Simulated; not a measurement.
Results of a calculation; reference values are marked as such.
The californium ion Cf3+, 95 electrons, occupied as [Rn] 5f(up 5.5, down 3.5) (fractional occupations, a model configuration). Code: a radial shooting solver on a logarithmic mesh with Libxc functionals. Model: non-relativistic Kohn-Sham, PBEsol, spin-polarised, spherical densities, point nucleus; relativity is left out, which matters for an element this heavy.

Normalised radial functions P(r) = r R(r), r in bohr:

r            5f up
0.0007963   0.0000
0.001236    0.0000
0.00192     0.0000
0.002981    0.0000
0.004629    0.0000
0.007245    0.0001
0.01125     0.0003
0.01747     0.0014
0.02712     0.0063
0.04211     0.0261
0.06538     0.0921
0.1015      0.2548
0.1576      0.4931
0.2448      0.5256
0.38       -0.0133
0.5948     -0.8313
0.9236     -1.0463
1.434      -0.6528
2.227      -0.2318
3.457      -0.0405
5.368      -0.0024

5f up: eigenvalue -41.229 eV, 1 radial node at r = 0.377 bohr, <r> = 1.04 bohr, 90 % of the charge inside 1.62 bohr.

Run time: the calculation behind this needed 0.33 s of wall time on one thread (processor not recorded).
